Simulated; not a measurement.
Species: the protactinium ion Pa+. Configuration: [Rn] 5f2 6f2 (not the ground configuration). Method: Dirac Kohn-Sham, exchange-only B88, spin-unpolarised, spherical densities, point nucleus; open shells are shared between the two j in proportion to 2j + 1; computed with a radial shooting solver on a logarithmic mesh with Libxc functionals.

Normalised radial functions P(r) = r R(r) (large component), r in bohr:

```
   r/bohr * 6s1/2, o 5f7/2, + 6f7/2 (the largest magnitude, 0.983, reaches the edge; | marks zero, & curves that meet)
 0.003565                             &  *
 0.004217                             &  *
 0.004989                             &  *
 0.005901                             &  *
 0.006981                             &  *
 0.008258                             &  *
 0.009769                             &  *
  0.01165                             & *
  0.01378                             &*
   0.0163                             &
  0.01928                           * &
  0.02281                          *  &
  0.02698                         *   &
  0.03192                        *    &
  0.03806                        *    &
  0.04502                        *    &
  0.05326                          *  +o
    0.063                             &o
  0.07453                             + o*
  0.08816                             +  o  *
   0.1043                             |+  o  *
   0.1244                             |+    o*
   0.1471                             |+  *  o
    0.174                           * | +      o
   0.2059                      *      | +        o
   0.2435                   *         | +        o
   0.2881                    *        | +       o
   0.3408                          *  |+      o
   0.4063                             |+ o *
   0.4807                           o +            *
   0.5686                     o     + |              *
   0.6726               o          +  |          *
   0.7957          o               +  *
   0.9412       o         *       +   |
    1.113      o*                 +   |
    1.328  *    o                  +  |
    1.571   *     o                 + |
    1.858         *  o               +|
    2.198               &             +
      2.6                   o *       | +
    3.075                      o  *   |   +
    3.638                         o  *|     +
    4.338                           o *        +
    5.132                            o*         +
     6.07                            o*          +
    7.181                             &          +
    8.495                             &        +
    10.05                             &      +
    11.89                             &    +
    14.17                             & +
    16.77                             &+
    19.83                             &
    23.46                             &
```

6s1/2: eigenvalue -57.749 eV, 5 radial nodes at r = 0.0157, 0.0644, 0.166, 0.365, 0.798 bohr, <r> = 1.51 bohr, 90 % of the charge inside 2.14 bohr. 5f7/2: eigenvalue -13.934 eV, 1 radial node at r = 0.453 bohr, <r> = 1.54 bohr, 90 % of the charge inside 2.49 bohr. 6f7/2: eigenvalue -2.695 eV, 2 radial nodes at r = 0.450, 2.09 bohr, <r> = 7.23 bohr, 90 % of the charge inside 10.6 bohr.

Time and hardware: the calculation behind this took 0.28 s of wall time on one thread (processor not recorded).
